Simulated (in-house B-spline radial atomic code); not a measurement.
## PBE hybrid excitations of Ra⁸⁺

Method: PBE hybrid with 0.7 exact exchange. Computed with an all-electron radial atomic-structure program (B-spline basis): linear response of the closed shell [Xe] 4f14 5d10 6s2 with the functional's adiabatic kernel; scalar-relativistic (spin-free one-electron X2C), finite nucleus, no spin-orbit coupling, no double excitations, S, P, D and F terms only; shells from n = 4 respond. Only terms of natural parity with L up to 3 were computed.

Spin-orbit coupling is strong here, so these LS terms don't match observed levels.

Command:
```bash
python run_td.py task.json out
```
Settings (radii: box in bohr, nucleus in fm):
```
Z                        88
electrons                80
configuration            [Xe] 4f14 5d10 6s2
hamiltonian              x2c
method                   pbeh
box_radius               11.59
exact_exchange_fraction  0.7
rms_radius               5.7211
intervals                68
```

Cost of the run: 6.3 s on 1 thread of Arm Neoverse N1, on a shared host.

The lowest states, in the order of their Tamm-Dancoff energies; the method's threshold (minus the highest occupied level) is 124.36 eV. Labels give the largest channel, * marks a mixed state, and oscillator strengths are full-response dipole values. Semilocal kernels can invert the small singlet-triplet splittings of Rydberg terms. Energies in eV:

```
     state  full response  Tamm-Dancoff  oscillator strength
6s → 6p 3P         20.370        20.576                    -
6s → 6p 1P         24.826        25.315                 1.83
6s → 5f 3F          37.75         37.86                    -
6s → 5f 1F          39.27         39.32                    -
6s → 6d 3D          49.06         49.07                    -
6s → 6d 1D          50.28         50.32                    -
6s → 7s 3S          57.46         57.47                    -
6s → 7s 1S          58.49         58.54                    -
5d → 6p 3P              ?             ?                    -
5d → 6p 3F          67.00         67.09                    -
6s → 7p 3P          67.12         67.13                    -
6s → 7p 1P          67.38         67.40                0.221
5d → 6p 1F              ?             ?                    -
5d → 6p 1P          68.72         68.81                 1.14
6s → 6f 3F          74.73         74.74                    -
6s → 6f 1F          74.84         74.84                    -
```

Question: Where does 5d → 6p 1F lie?

Answer: At 67.72 eV in full response, 67.76 eV in Tamm-Dancoff.

Question: Where does 5d → 6p 3P lie?

Answer: At 66.28 eV in full response, 66.35 eV in Tamm-Dancoff.

Question: How large is the singlet-triplet splitting of 6s → 6p (P terms) in Tamm-Dancoff?

Answer: 4.74 eV, from the unrounded values.

Question: What polarisabilities and dispersion coefficient does the method give?

Answer: Dipole 3.413 bohr³, quadrupole 4.286 bohr⁵, C6 13.3 hartree·bohr⁶ for two such species.
